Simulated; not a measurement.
`C[SiH](O)CF` + `[F][GaH2]` → `F[CH2][GaH][F]` + `C[SiH2]O`  (formal exchange of groups at a C–Si bond)

Isolated molecules relaxed with PBE0-D4/def2-TZVP; ΔE leaves out vibrations. CCSD(T)/CBS is the MP2 limit (def2-TZVPP, def2-QZVPP) plus CCSD(T) − MP2 in def2-TZVPP, frozen cores. This one scheme is used for every species. Functionals use def2-TZVPP. For Ga outer-core shells are correlated without core-valence functions, which leaves a few kJ/mol of doubt a bond. Scalar relativity is left out up to krypton. Each species was taken in one conformer, which may not be the lowest.

`C[SiH](O)CF`:

Cartesian coordinates in Å:
```
C 1.586 -0.002 -0.325
Si -0.071 0.636 0.231
O -0.233 0.616 1.872
C -1.436 -0.416 -0.551
F -1.281 -1.741 -0.123
H 2.397 0.543 0.162
H 1.694 -1.063 -0.089
H 1.700 0.114 -1.407
H -0.279 2.050 -0.174
H -0.242 -0.243 2.299
H -1.398 -0.410 -1.646
H -2.435 -0.083 -0.248
```

`[F][GaH2]`:

Cartesian coordinates in Å:
```
F 0.468 1.077 -1.135
Ga -0.036 -0.083 0.087
H -1.019 0.503 1.141
H 0.587 -1.497 -0.094
```

`F[CH2][GaH][F]`:

Z-matrix (Å, degrees):
```
C
Ga 1 1.980
F 1 1.389 2 111.3
H 1 1.095 2 110.5 3 -120.7
H 1 1.095 2 110.5 3 120.7
F 2 1.764 1 111.5 3 -180.0
H 2 1.554 1 133.4 3 0.0
```

`C[SiH2]O`:

```xyz
9

C     0.005   -1.102   -0.401
Si    0.175    0.731   -0.119
O    -0.830    1.288    1.068
H     0.652   -1.420   -1.224
H    -1.025   -1.364   -0.657
H     0.292   -1.672    0.487
H    -0.216    1.485   -1.336
H     1.596    1.039    0.215
H    -0.649    1.017    1.968
```

Problem. Is it downhill or uphill in electronic energy at CCSD(T)/CBS, and by how much? (An estimate is asked.)

Solution. The calculation gave: Uphill: ΔE = +2.8 kcal/mol.

Problem. What do these levels give: PBE0-D4, ωB97X-V, ωB97M-V, PBE, r2SCAN0, CCSD/def2-TZVPP? (Estimate.)

Solution. The calculation gave: PBE0-D4 3.6, ωB97X-V 3.9, ωB97M-V 4.2, PBE 2.5, r2SCAN0 3.7, CCSD/def2-TZVPP 3.1 kcal/mol.

Largest T1 diagnostic among the species: 0.014.

From BLYP to BHLYP (50 % exact exchange), in def2-TZVPP and without D4, ΔE moves by +1.4 kcal/mol. The D4 term adds +0.9 kcal/mol with B3LYP and +0.6 kcal/mol with PBE0; it sums over pairs of atoms, weighted by their polarisabilities, and B3LYP, whose exchange is more repulsive, gets the larger term.

B3LYP here is the variant with VWN-RPA as its local correlation; programs differ in this.

Wall times of runs on species here (4 to 12 atoms): PBE0-D4/def2-TZVPP single point (4 runs), 2.5 to 3.4 s each on 2 to 4 threads; CCSD(T)/def2-QZVPP single point (2 runs), 7 to 12 s each on one NVIDIA H100 GPU, with 2 threads; B97M-V/def2-TZVPP single point (4 runs), 4.1 to 19 s each on 2 to 4 threads; MP2/def2-QZVPP single point (2 runs), 20 to 27 s each on 2 to 4 threads; PBE0-D4/def2-TZVP relaxation (4 runs), 9.5 to 60 s each on 2 to 4 threads; PBE0-D4/def2-TZVP vibrational analysis (4 runs), 27 s to 2.9 min each on 2 to 4 threads. They ran on Arm Neoverse V1 or Intel Xeon Platinum 8259CL (where recorded). Some hosts and some GPUs were shared, so the times are rough. The program was a development build.
